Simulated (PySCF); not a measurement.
Spectrum to structure. The calculation used TDDFT wB97X-D/def2-SVPD, vertical, gas phase, core orbitals frozen in the response in PySCF. Geometries: GFN2-xTB, one conformer each.

```tsv
state	E (eV)	f	main configurations (H = HOMO, L = LUMO)
S1	3.93	0.0008	H→L (92%)
S2	6.23	0.208	H-1→L (90%)
S3	6.45	0.0092	H-2→L (57%), H-1→L+2 (25%)
S4	6.52	0.032	H-1→L+2 (42%), H-2→L (32%)
S5	6.89	0.0077	H→L+1 (72%)
S6	7.10	0.0047	H→L+2 (50%), H-1→L+1 (13%), H-2→L+1 (8%)
S7	7.11	0.0071	H-1→L+1 (35%), H→L+2 (17%), H-2→L+1 (10%)
S8	7.27	0.057	H-2→L+1 (42%), H-1→L+1 (15%), H-2→L+2 (11%)
```

Triplets computed (Tamm–Dancoff): 3.41, 4.88, 5.86 eV.

Orbital energies (eV): HOMO-3 -10.87, HOMO-2 -10.04, HOMO-1 -9.38, HOMO -9.08, LUMO 0.51, LUMO+1 1.82, LUMO+2 1.96.

Task: Which candidate is it?
A. `C([Si@](N)(N=C)P)C#N`
B. `Cn1cpc([SiH3])n1`
C. `C1=NNN=C1C1CC1`

Result: A. Its S1, at 3.93 eV, is the lowest among the candidates; the nearest of the others has S1 at 5.55 eV. S1 is HOMO→LUMO (92%). Löwdin shares by element: HOMO nitrogen 51% or more, carbon 15% or more, silicon 8%, hydrogen 6% or more (atoms not listed hold the other 20%); LUMO carbon 38% or more, nitrogen 30% or more, silicon 8%, phosphorus 7% (atoms not listed hold the other 17%). At the same level the other candidates give, for their lowest levels:
- `Cn1cpc([SiH3])n1`: 5.55 eV (f 0.008); 5.58 eV (f 0.107); 5.85 eV (f 0.001); 5.87 eV (f 0.038); 6.39 eV (f 0.003); T1 3.87 eV; HOMO -8.69, LUMO 1.00 eV
- `c1n[nH]nc1C1CC1`: 6.31 eV (f 0.132); 6.47 eV (f 0.000); 7.26 eV (f 0.013); 7.36 eV (f 0.010); 7.57 eV (f 0.007); T1 4.70 eV; HOMO -8.95, LUMO 1.63 eV

The values belong to the conformer `[CH2:1]=[N:2][Si@:3]([NH2:4])([PH2:5])[CH2:6][C:7]#[N:8]`: C1–N2–Si3–N4 -142°, N2–Si3–C6–C7 54°, H–N4–Si3–N2 49°, H–N4–Si3–N2 -87°, H–P5–Si3–N2 -73°, H–P5–Si3–N2 20°.

Timing: 3 timed runs behind this (TDDFT wB97X-D/def2-SVPD; inputs of 14 to 16 atoms) took 36 to 72 s of wall time each, on one thread of Arm Neoverse V1 or Intel Xeon 6975P-C. The hosts were shared with other jobs.
